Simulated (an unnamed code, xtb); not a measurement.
## C7H5FO: which of two isomers lies lower

We compare I, `C=C1C(F)=CC=C1C=O`, a singlet, with II, `O=c1ccccc(F)c1`, a singlet. Both are isolated molecules in the gas phase, relaxed with PBE0-D3(BJ)/def2-SVP; the shapes shown needn't be the lowest conformers.

I (Å):

| atom | x (Å) | y (Å) | z (Å) |
| --- | --- | --- | --- |
| C | 0.0439 | -1.1630 | 2.4606 |
| C | -0.1728 | -0.5548 | 1.2830 |
| C | 0.7081 | -0.5926 | 0.1131 |
| C | 0.1816 | 0.1329 | -0.9064 |
| C | -1.0762 | 0.6732 | -0.4247 |
| C | -1.3092 | 0.2811 | 0.8677 |
| C | -2.4683 | 0.6330 | 1.6681 |
| F | 1.8434 | -1.2587 | 0.1150 |
| O | -2.6663 | 0.2811 | 2.8115 |
| H | 0.9475 | -1.7574 | 2.6197 |
| H | -0.6881 | -1.0627 | 3.2646 |
| H | 0.6179 | 0.2806 | -1.8924 |
| H | -1.7413 | 1.3056 | -1.0165 |
| H | -3.2067 | 1.2850 | 1.1336 |

II (Å):

```xyz
14

C    -0.6829   -1.1282    0.3651
C     0.0242   -1.9210    1.3861
C     0.4343   -1.6063    2.6415
C     0.2997   -0.3784    3.3702
C    -0.2820    0.7811    2.9668
C    -0.9021    1.0457    1.7043
C    -1.0760    0.2604    0.6129
F    -1.3795    2.2905    1.6260
O    -0.9449   -1.6461   -0.7109
H     0.2334   -2.9317    1.0223
H     0.9462   -2.4049    3.1876
H     0.7210   -0.3818    4.3793
H    -0.2975    1.6289    3.6563
H    -1.5929    0.7224   -0.2325
```

Runs give these differences E(II) − E(I): GFN2-xTB −0.400 eV; HF/STO-3G −0.177 eV (at GFN2-xTB geometries); r2SCAN-D4/def2-SVP −0.507 eV (at GFN2-xTB geometries).

Question: Estimate E(II) − E(I) at the level CCSD(T)/def2-SVP + ΔMP2/def2-TZVPP.

Answer: Calculated at CCSD(T)/def2-SVP + ΔMP2/def2-TZVPP: E(II) − E(I) = −0.409 eV, so structure II lies lower.

Level by level:

```
                             level              geometry  E(II) − E(I) (eV)  departure from the last row (eV)  job, with rough time for the two
                          GFN2-xTB              GFN2-xTB              −0.400                            +0.010                      optimisation
                         HF/STO-3G              GFN2-xTB              −0.177                            +0.232              single point, 0.46 s
                r2SCAN-D4/def2-SVP              GFN2-xTB              −0.507                            −0.098               single point, 4.5 s
              PBE0-D3(BJ)/def2-SVP  PBE0-D3(BJ)/def2-SVP              −0.448                            −0.039                optimisation, 26 s
                       HF/def2-SVP  PBE0-D3(BJ)/def2-SVP              −0.373                            +0.037           part of the CCSD(T) run
                      MP2/def2-SVP  PBE0-D3(BJ)/def2-SVP              −0.341                            +0.069           part of the CCSD(T) run
                  CCSD(T)/def2-SVP  PBE0-D3(BJ)/def2-SVP              −0.334                            +0.075                      single point
CCSD(T)/def2-SVP + ΔMP2/def2-TZVPP  PBE0-D3(BJ)/def2-SVP              −0.409                                               single point, 2.2 min
```

As drawn, both hold the same kinds of bond in the same numbers. Structure I has a 5-membered ring, II a 7-membered ring.

None of the levels shown reverses the order. The largest departure from CCSD(T)/def2-SVP + ΔMP2/def2-TZVPP is that of HF/STO-3G, 0.232 eV. The last row adds to CCSD(T) the change of the MP2 difference between the two basis sets, here −0.075 eV.

With thermal terms from frequencies at re-optimised GFN2-xTB minima (ideal gas, soft modes damped towards free rotors, one conformer each, 298.15 K, 1 atm): on the last row, ΔE + ΔZPE = −0.358, ΔH = −0.371, ΔG = −0.348 eV.

The correlated steps freeze 9 core orbitals. Programs: unnamed code, xtb 6.7.1; the last row on 4 threads of Arm Neoverse V1 on a shared host.

Wall-clock times with 14 atoms in the input: unnamed code (10 runs), 0.22 to 53 s each. They ran on 4 threads of Arm Neoverse V1. Each time covers all that its run computed. The machines were shared, so the times are rough. The unnamed code was a development build.
